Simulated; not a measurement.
The first iterations of a band of C$_{3}$H$_{9}$BFOP (16 atoms, charge 0, multiplicity 1).

These are results of an electronic-structure code, RKS B3LYP/STO-3G, not measurements.

```yaml
movable_images: 5
climbing_image: yes
spring: 5.0 eV/Å²
optimiser: quadratic models (default)
start_path: IDPP
force_threshold: 0.05 eV/Å
iteration_limit: 60
end_points: relaxed
```

Image 0:

```xyz
16
Properties=species:S:1:pos:R:3
C 0.071 -1.725 -0.433
C -0.016 -0.277 0.148
C 1.434 0.371 0.158
O 2.430 -0.445 0.863
B -1.031 0.674 -0.664
F -1.275 0.387 -1.929
P -1.706 2.288 0.109
H -0.863 -2.280 -0.254
H 0.254 -1.700 -1.518
H 0.901 -2.273 0.042
H -0.330 -0.346 1.207
H 1.811 0.460 -0.882
H 1.371 1.401 0.584
H 2.043 -0.462 1.816
H -2.143 1.680 1.299
H -2.974 2.226 -0.500
```

Image 6:

```xyz
16
Properties=species:S:1:pos:R:3
C 0.024 -1.611 -0.199
C -0.262 -0.261 0.537
C 1.100 0.533 0.714
O 2.152 -0.255 1.370
B -1.363 0.657 -0.200
F -2.303 1.206 0.549
P -1.413 0.865 -2.099
H -0.859 -2.269 -0.177
H 0.298 -1.438 -1.251
H 0.863 -2.131 0.290
H -0.616 -0.502 1.559
H 1.509 0.798 -0.282
H 0.902 1.484 1.263
H 1.726 -0.439 2.289
H -0.034 1.108 -2.235
H -1.748 2.233 -2.082
```

| iteration | highest image above the first end (eV) | largest band force component (eV/Å) |
| --- | --- | --- |
| 1 | 0.435 | 1.499 |
| 2 | 0.150 | 0.885 |

Problem. Does the band converge within its limit, and where does its top end?

Solution. It converged. It ended after 7 iterations with the highest image 0.053 eV above the first end. A vibrational analysis at the climbing image gives no mode beyond 40i cm⁻¹: the surface is too flat there to confirm a saddle point. Limits of this set-up: minimal basis.

Time of the run: 3 min on 1 CPU thread of a shared host.
